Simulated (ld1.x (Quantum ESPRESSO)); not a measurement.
Building the PAW potential for Mo (PBEsol, non-relativistic).

molybdenum, PAW, made with ld1.x (Quantum ESPRESSO) 7.5 (PBEsol, non-relativistic). Core [Kr], reference 4d4 5s0 5p0 (charge +2). Waves: 5s (bound, empty): rcut 1.70, rcutus 2.20 bohr; 5s channel at 1.6 Ry: rcut 1.70, rcutus 2.20 bohr; 5p (bound, empty): rcut 2.10, rcutus 2.50 bohr; 5p channel at 0.55 Ry: rcut 2.10, rcutus 2.50 bohr; 4d (bound): rcut 1.90, rcutus 2.30 bohr; 4d channel at -1.25 Ry: rcut 1.90, rcutus 2.30 bohr; 4f channel at -0.1 Ry: rcut 1.95, rcutus 2.50 bohr. Local part: all-electron potential smoothed inside 2.50 bohr (lloc = -1). Core correction: Bessel-smoothed model core inside 1.45 bohr. Augmentation charge: PSQ, inside the norm-conserving radii.

All-electron outer shells of the reference configuration (PBEsol, non-relativistic, ld1.x):

```json
{"shell": "4p", "level (eV)": "-55.95", "outermost node (bohr)": "0.53", "outermost maximum (bohr)": "1.08"}
{"shell": "4d", "level (eV)": "-21.10", "outermost node (bohr)": "0.52", "outermost maximum (bohr)": "1.33"}
{"shell": "5s", "level (eV)": "-17.05", "outermost node (bohr)": "1.36", "outermost maximum (bohr)": "2.65"}
{"shell": "5p", "level (eV)": "-12.39", "outermost node (bohr)": "1.51", "outermost maximum (bohr)": "3.16"}
```

(1) Does the generator finish with these settings?

## Answers

(1) No. ld1.x (Quantum ESPRESSO) 7.5 stopped with "new_paw_hamiltonian: negative rho": the spherical valence density built from the smooth waves and the augmentation charge turned negative at some radius.

Run time: the run behind this lasted 0.13 s of wall time on one thread (processor not recorded).
